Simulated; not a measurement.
Results of a calculation; reference values are marked as such.
All-electron atom: Db II in [Rn] 5f14 7s2 6d(up 1.5, down 0.5) (fractional occupations, a model configuration).

Level of theory: scalar-relativistic Kohn-Sham, PBE, spin-polarised, spherical densities, finite nucleus; Fermi nuclear charge, rms radius 5.96 fm (estimated from 0.836 A^(1/3) + 0.57 fm) (a radial shooting solver on a logarithmic mesh with Libxc functionals).

Energy parts (eV):
part                       energy
total                 -1073434.40
kinetic                1351043.81
electron-nucleus      -2797668.19
Hartree                 389599.64
exchange-correlation    -16409.66

Orbitals (lengths in bohr, moments of r in powers of bohr; <r^-3> diverges for s and p1/2; r(max) is where P^2 peaks):
orbital  occ.  eigenvalue (eV)   <1/r>  <r^-3>    r(max)
1s down     1        -161637.5   159.7       -  0.006214
1s up       1        -161637.5   159.7       -  0.006214
2s up       1        -31907.97   37.73       -   0.03880
2s down     1        -31907.95   37.73       -   0.03880
2p up       3        -25011.64   28.72   85360   0.03476
2p down     3        -25011.63   28.72   85360   0.03476
3s up       1        -8393.202   13.66       -    0.1112
3s down     1        -8393.198   13.66       -    0.1112
3p up       3        -6532.840   11.20   21840    0.1176
3p down     3        -6532.837   11.20   21840    0.1176
3d up       5        -5242.270   10.19    2102   0.09689
3d down     5        -5242.259   10.19    2102   0.09689
4s up       1        -2307.709   5.990       -    0.2463
4s down     1        -2307.696   5.990       -    0.2463
4p up       3        -1703.731   5.039    6148    0.2703
4p down     3        -1703.719   5.039    6148    0.2703
4d up       5        -1211.821   4.531   552.6    0.2727
4d down     5        -1211.806   4.531   552.6    0.2727
4f up       7        -730.8150   4.187   128.8    0.2316
4f down     7        -730.8017   4.187   128.8    0.2316
5s up       1        -559.5300   2.803       -    0.4962
5s down     1        -559.4969   2.803       -    0.4962
5p up       3        -362.8448   2.345    1656    0.5605
5p down     3        -362.8184   2.345    1656    0.5605
5d up       5        -190.0627   1.982   127.3    0.6209
5d down     5        -190.0379   1.982   127.3    0.6209
6s up       1         -92.6922   1.207       -     1.022
6s down     1         -92.4916   1.209       -     1.021
6p up       3         -45.7857  0.9206   266.1     1.249
6p down     3         -45.3674  0.9237   268.5     1.246
5f up       7         -32.3459   1.465   18.01    0.7218
5f down     7         -32.2405   1.467   18.07    0.7216
7s up       1         -13.6110  0.4345       -     2.536
7s down     1         -13.0847  0.4299       -     2.548
6d up     1.5         -10.9186  0.5604   8.750     1.784
6d down   0.5         -10.3266  0.5582   8.724     1.779

The highest occupied level is 6d down at -10.327 eV. The electron density at the nucleus is 2.137e+07 e/bohr^3 (large components only). Summed over all electrons, <r^2> = 72.10 bohr^2, which gives a Langevin (diamagnetic) susceptibility term of -57.1 x 10^-6 cm^3/mol. The density falls to 0.001 e/bohr^3 at r = 4.51 bohr.

The run behind this took 0.49 s on one thread (processor not recorded).
